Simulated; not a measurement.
Q: Coulomb parameter of the 5f shell of neutral fermium in the model configuration [Rn] 5f10.5 7s2 7p1.5, as a second difference U = [E(n + 0.25) + E(n - 0.25) - 2 E(n)] / (0.25)^2 with all orbitals relaxed. "Bare": the charge of the atom changes with n. "Screened": the 7p shell takes up the change at fixed total charge, which measures U(5f,5f) + U(7p,7p) - 2 U(5f,7p). All-electron calculation, Dirac Kohn-Sham, PBE, spin-unpolarised, spherical densities, finite nucleus; open shells are shared between the two j in proportion to 2j + 1; Fermi nuclear charge, rms radius 5.89 fm (estimated from 0.836 A^(1/3) + 0.57 fm). Program: a radial shooting solver on a logarithmic mesh with Libxc functionals. Estimate both.

A: U(bare) = 12.499 eV, U(screened by 7p) = 6.670 eV, against the Slater integral F0(5f,5f) = 23.189 eV with frozen orbitals. The step up makes a negative ion, whose loosely bound charge lowers the bare value.

Timing: 5 timed runs behind this needed 0.22 to 0.23 s of wall time each (median 0.23 s), on one thread (processor not recorded).
